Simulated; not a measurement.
SeSn, singlet (typed; the unrestricted solution is spin-contaminated and was not checked for a lower state), geometry from GFN2-xTB (such geometries of metal compounds can be far from the true shape) (all electrons, no relativity), with bond 2-1 at 2.2 times its length.

The input:
Input:
```yaml
crystal:
  periodic: [false, false, false]
  atoms:
    - {symbol: Sn, position_ang: [-0.00000000, -0.00000000, -0.94616634]}
    - {symbol: Se, position_ang: [0.00000000, 0.00000000, 4.19652598]}
basis:
  gaussian:
    orbitals: 3-21G.json
hamiltonian:
  xc: b3lyp
scf: {lower_state_search: off}
magnetization: {spin_polarized: true}
```
The basis file holds 3-21G in the JSON format of the Basis Set Exchange.

**Question.** Estimate the <S^2> that B3LYP/3-21G returns for this input.

**Answer.** 1.847

**Question.** What number of basis functions does 3-21G give here, with Cartesian d functions?

**Answer.** 56

**Question.** Give the total energy at the level B3LYP/3-21G.

**Answer.** -8389.370161 Ha
